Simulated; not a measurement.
Yb, configuration [Xe] 4f14 6s2. Calculated with a radial shooting solver on a logarithmic mesh with Libxc functionals: Dirac Kohn-Sham, PBEsol, spin-unpolarised, spherical densities, point nucleus.

Unscreened Slater integrals over Kohn-Sham orbitals (eV). Large and small components are both included. Empty in this configuration: 6p1/2.

integral           value
F0(4f7/2,4f7/2)   32.532
F2(4f7/2,4f7/2)   14.933
F4(4f7/2,4f7/2)   9.2767
F6(4f7/2,4f7/2)   6.6493
F0(4f7/2,4f5/2)   32.955
F2(4f7/2,4f5/2)   15.161
F4(4f7/2,4f5/2)   9.4243
G2(4f7/2,4f5/2)   15.116
G4(4f7/2,4f5/2)   9.3980
G6(4f7/2,4f5/2)   6.7382
F0(4f7/2,6s1/2)   8.2534
G3(4f7/2,6s1/2)  0.26845
F0(4f7/2,5p3/2)   19.854
F2(4f7/2,5p3/2)   6.5318
G2(4f7/2,5p3/2)   3.5100
G4(4f7/2,5p3/2)   2.6467
F0(4f7/2,6p1/2)   6.0328
G4(4f7/2,6p1/2)  0.11445
F0(4f5/2,4f5/2)   33.388
F2(4f5/2,4f5/2)   15.399
F4(4f5/2,4f5/2)   9.5786
F0(4f5/2,6s1/2)   8.2664
G3(4f5/2,6s1/2)  0.25059
F0(4f5/2,5p3/2)   19.972
F2(4f5/2,5p3/2)   6.4706
G2(4f5/2,5p3/2)   3.3909
G4(4f5/2,5p3/2)   2.5731
F0(4f5/2,6p1/2)   6.0385
G2(4f5/2,6p1/2)  0.12413
F0(6s1/2,6s1/2)   6.2915
F0(6s1/2,5p3/2)   7.9414
G1(6s1/2,5p3/2)  0.59734
F0(6s1/2,6p1/2)   5.1771
G1(6s1/2,6p1/2)   3.1001
F0(5p3/2,5p3/2)   16.498
F2(5p3/2,5p3/2)   8.8004
F0(5p3/2,6p1/2)   5.8889
G2(5p3/2,6p1/2)  0.21471
F0(6p1/2,6p1/2)   4.5298

The calculation behind this took 0.33 s (wall time) on one thread (processor not recorded).
